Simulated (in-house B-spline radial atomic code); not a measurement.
Successive ionisation energies of lawrencium; each step leads to the configuration of the next row (after the last: [Ne] 3s2 3p4). NIST's values go from ground level to ground level; the uncertainty of those that are theory runs from under 0.1 % in few-electron ions to several per cent in heavy many-electron ones. Computed with an all-electron radial atomic-structure program (B-spline basis): non-relativistic Hartree-Fock, average of the configuration, point nuclei.

This level leaves out relativity, spin-orbit splitting included, which matters for heavy ions.

| ion | configuration | ionisation energy (eV) | tabulated value (eV) | tabulated kind | computed minus tabulated (eV) | highest orbital | largest mean radius (bohr) |
| --- | --- | --- | --- | --- | --- | --- | --- |
| Lr81+ | [Ar] 3d4 | 11141.2 | 11470 | tabulated theory | -329 | 3d | 0.14351 |
| Lr82+ | [Ar] 3d3 | 11343.9 | 11680 | tabulated theory | -336 | 3d | 0.14301 |
| Lr83+ | [Ar] 3d2 | 11548.1 | 11910 | tabulated theory | -362 | 3d | 0.14252 |
| Lr84+ | [Ar] 3d1 | 11753.8 | 12120 | tabulated theory | -366 | 3d | 0.14203 |
| Lr85+ | [Ne] 3s2 3p6 | 12292.1 | 12710 | tabulated theory | -418 | 3p | 0.14154 |
| Lr86+ | [Ne] 3s2 3p5 | 12466.9 | 12890 | tabulated theory | -423 | 3p | 0.14118 |

Time and hardware: 7 timed runs behind this took 0.03 to 0.05 s of wall time each (median 0.03 s), on one thread (processor not recorded).
